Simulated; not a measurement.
Coulomb parameter of the 5d shell of the platinum ion Pt3+ in the model configuration [Xe] 4f14 5d5 6p2, as a second difference U = [E(n + 0.5) + E(n - 0.5) - 2 E(n)] / (0.5)^2 with all orbitals relaxed. "Bare": the charge of the atom changes with n. "Screened": the 6p shell takes up the change at fixed total charge, which measures U(5d,5d) + U(6p,6p) - 2 U(5d,6p). Method: scalar-relativistic Kohn-Sham, LDA (Slater exchange, Perdew-Wang correlation), spin-unpolarised, spherical densities, finite nucleus; Fermi nuclear charge, rms radius 5.427 fm; computed with a radial shooting solver on a logarithmic mesh with Libxc functionals. Estimate both.

Answer. U(bare) = 13.794 eV, U(screened by 6p) = 2.483 eV, against the Slater integral F0(5d,5d) = 17.337 eV with frozen orbitals.

Timing: 5 timed runs behind this took 0.15 to 0.17 s of wall time each (median 0.17 s), on one thread (processor not recorded).
